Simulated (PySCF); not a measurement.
**Ra⁺: excitation energy**

Ra⁺ [Rn] 7s1 (2S) → Ra⁺ [Rn] 6d1 (2D), as a difference of total energies. Computed with PySCF 2.14 in aug-cc-pwCVTZ-X2C, with scalar relativity by spin-free X2C-1e. Correlated levels: valence and next inner shell: [Xe] 4f14 5d10 frozen. The calculations carry no spin-orbit coupling.

| method | excitation energy (eV) |
| --- | --- |
| UHF | 1.599 |
| MP2 (valence and next inner shell) | 1.725 |
| SCS-MP2 (valence and next inner shell) | 1.680 |
| CCSD (valence and next inner shell) | 1.662 |
| CCSD(T) (valence and next inner shell) | 1.680 |

How much does correlation contribute at CCSD(T) (valence and next inner shell)?

1.680 − (1.599) = 0.081 eV, measured against UHF.

Errors of the correlated levels include the incompleteness of this basis and the frozen core.

For comparison: 1.622 eV (measured; NIST levels, between the centres of gravity of the two terms).
